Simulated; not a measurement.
Basis-set series for `FC1O[SiH2]1`. Charge 0, multiplicity 1. Geometry: relaxed with PBE0-D4/def2-TZVP.

```json
{"functional": "PBE0-D4", "basis": "def2-SVP", "functions": "75", "energy (Eh)": "-503.83490", "HOMO (eV)": "-7.58", "LUMO (eV)": "-0.55"}
{"functional": "PBE0-D4", "basis": "def2-TZVPP", "functions": "177", "energy (Eh)": "-504.20231", "HOMO (eV)": "-7.65", "LUMO (eV)": "-0.90"}
{"functional": "ωB97M-V", "basis": "def2-SVP", "functions": "75", "energy (Eh)": "-504.08601", "HOMO (eV)": "-9.80", "LUMO (eV)": "1.42"}
{"functional": "ωB97M-V", "basis": "def2-TZVPP", "functions": "177", "energy (Eh)": "-504.46007", "HOMO (eV)": "-9.90", "LUMO (eV)": "0.87"}
```

Q: Give the rows for def2-QZVPP. (Best estimate.)

A: the program gave:
```tsv
functional	basis	functions	energy (Eh)	HOMO (eV)	LUMO (eV)
PBE0-D4	def2-QZVPP	331	-504.22422	-7.69	-1.01
ωB97M-V	def2-QZVPP	331	-504.48061	-9.94	0.62
```

Positive LUMOs are unbound and depend on the basis.

Wall-clock times of runs on this molecule (7 atoms): PBE0-D4/def2-SVP single point, 0.9 s; PBE0-D4/def2-TZVP vibrational analysis, 78 s. They ran on 2 threads of Arm Neoverse V1. The hosts were shared with other jobs. The program was a development build.
